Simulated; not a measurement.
Input:

```yaml
crystal:
  periodic: [false, false, false]
  atoms:
    - { symbol: B, position_ang: [0.0, 0.0, 0.0] }
    - { symbol: O, position_ang: [0.0, 0.0, 1.76] }
    - { symbol: H, position_ang: [-0.9095, -0.2814, 2.0971] }
    - { symbol: C, position_ang: [1.3856, 0.0, -0.8] }
    - { symbol: H, position_ang: [1.7152, -1.0462, -0.9702] }
    - { symbol: H, position_ang: [1.2491, 0.508, -1.7774] }
    - { symbol: H, position_ang: [2.1552, 0.5381, -0.2082] }
    - { symbol: F, position_ang: [-1.1431, 0.0, -0.66] }
    - { symbol: Si, position_ang: [0.1008, 2.1328, 0.7095] }
    - { symbol: H, position_ang: [0.6771, 2.1737, 2.0503] }
    - { symbol: H, position_ang: [0.9351, 2.9107, -0.2019] }
    - { symbol: H, position_ang: [-1.2441, 2.7001, 0.741] }
    - { symbol: H, position_ang: [0.0529, 1.1188, 1.7067] }
basis:
  gaussian: { orbitals: def2-SVP }
hamiltonian:
  xc: pbe0
relax:
  f_tol: 0.15
  max_steps: 25
  restrain:
    - { distance: [0, 8], at: 3.15, k: 30.0 }
    - { distance: [12, 1], at: 2.21, k: 30.0 }
    - { distance: [0, 1], at: 1.41, k: 30.0 }
    - { distance: [12, 8], at: 1.46, k: 30.0 }
output:
  orbitals: {}
```

Command:

```bash
$ dft run input.yaml --threads 4 --pin off --max-ram 5120MiB --backend cpu --events-out ev --progress --plain --runs-dir out
```

Hardware: 4 threads of Intel(R) Xeon(R) Platinum 8375C CPU @ 2.90GHz (Ice Lake), on a shared host.

Task: Roughly how long does this run take, and how much memory?

Result: 25 s, with a peak of 0.27 GiB, for 14 ionic steps.
